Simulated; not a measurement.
The terbium ion Tb3+, configuration [Xe] 4f(5/2: 6, 7/2: 2) (the NIST ground configuration).

Method: Dirac Kohn-Sham, BLYP, spin-unpolarised, spherical densities, finite nucleus; Fermi nuclear charge, rms radius 5.06 fm; computed with a radial shooting solver on a logarithmic mesh with Libxc functionals.

Energy parts (hartree):
part                       energy
total                 -11717.2841
kinetic                12813.6582
electron-nucleus      -28771.2005
Hartree                 4497.3367
exchange-correlation    -257.0784

Orbitals (lengths in bohr, moments of r in powers of bohr):
| orbital | occ. | eigenvalue (hartree) | <r> | <r^4> | small-component weight |
|---|---|---|---|---|---|
| 1s1/2 | 2 | -1904.821 | 0.02151 | 1.063e-06 | 5.88e-02 |
| 2s1/2 | 2 | -316.5816 | 0.09096 | 0.0001675 | 1.30e-02 |
| 2p1/2 | 2 | -300.9446 | 0.07589 | 0.0001033 | 1.31e-02 |
| 2p3/2 | 4 | -273.5001 | 0.08284 | 0.0001370 | 1.21e-02 |
| 3s1/2 | 2 | -71.13640 | 0.2390 | 0.006471 | 4.14e-03 |
| 3p1/2 | 2 | -64.32963 | 0.2286 | 0.005862 | 4.08e-03 |
| 3p3/2 | 4 | -58.66579 | 0.2418 | 0.007236 | 3.81e-03 |
| 3d3/2 | 4 | -46.92374 | 0.2141 | 0.005198 | 3.69e-03 |
| 3d5/2 | 6 | -45.68806 | 0.2182 | 0.005548 | 3.61e-03 |
| 4s1/2 | 2 | -15.02866 | 0.5409 | 0.1590 | 1.32e-03 |
| 4p1/2 | 2 | -12.36012 | 0.5520 | 0.1802 | 1.24e-03 |
| 4p3/2 | 4 | -11.09395 | 0.5821 | 0.2225 | 1.15e-03 |
| 4d3/2 | 4 | -6.69498 | 0.6157 | 0.3154 | 9.76e-04 |
| 4d5/2 | 6 | -6.46556 | 0.6263 | 0.3377 | 9.49e-04 |
| 5s1/2 | 2 | -2.79784 | 1.299 | 5.294 | 2.85e-04 |
| 5p1/2 | 2 | -2.05444 | 1.446 | 8.504 | 2.29e-04 |
| 5p3/2 | 4 | -1.87680 | 1.535 | 10.79 | 2.05e-04 |
| 4f5/2 | 6 | -1.26104 | 0.8242 | 2.038 | 5.72e-04 |
| 4f7/2 | 2 | -1.22984 | 0.8358 | 2.178 | 5.61e-04 |

The highest occupied level is 4f7/2 at -33.466 eV. The electron density at the nucleus is 6.87e+05 e/bohr^3. For comparison, the ionisation energy in NIST's Atomic Spectra Database is 39.33 eV (semi-empirical). In exact Kohn-Sham theory the highest level is minus the ionisation energy, but local and semilocal functionals leave it too shallow, through self-interaction and a potential that decays too fast; potentials with the right tail come closer. The density falls to 0.001 e/bohr^3 at r = 3.23 bohr. Summed over all electrons, <r^2> = 34.80 bohr^2, which gives a Langevin (diamagnetic) susceptibility term of -27.6 x 10^-6 cm^3/mol.

Beside tabulated values, note that spin-unpolarised runs miss the spin-polarisation part of the exchange energy of open shells.

Run time: the calculation behind this took 0.16 s of wall time on one thread (processor not recorded).
